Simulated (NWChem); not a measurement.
CH8InN; SMILES of its parts N.[CH3][InH2]

```xyz
11

In    -0.3821     0.1625     0.0000
H     -1.2444    -0.0735     1.5035
H     -1.2444    -0.0735    -1.5035
C      1.4251     1.3861     0.0000
H      1.1533     2.4534     0.0000
H      2.0393     1.2014    -0.8949
H      2.0393     1.2014     0.8949
N      0.6944    -1.9983     0.0000
H      1.2833    -2.1264    -0.8222
H      0.0030    -2.7475     0.0000
H      1.2833    -2.1264     0.8222
```
Atoms are numbered in this order, from 1.

Program: NWChem. The geometry was optimised at PBE0/def2-SVP. def2 effective core potentials on In; no spin-orbit coupling.

Problem. Taking TPSS/def2-TZVPP as the yardstick, which of these has the fewest basis functions while keeping “dipole (D)” within 0.1 D of it: TPSS/def2-SVP; TPSS/def2-TZVP; TPSS/def2-SVPD?

Solution. TPSS/def2-SVPD.
```csv
level,basis functions,dipole (D)
TPSS/def2-SVP,94,4.88
TPSS/def2-SVPD,136,4.59
TPSS/def2-TZVP,160,4.64
TPSS/def2-TZVPP,224,4.61
```

The yardstick is one finite set, not the basis-set limit.
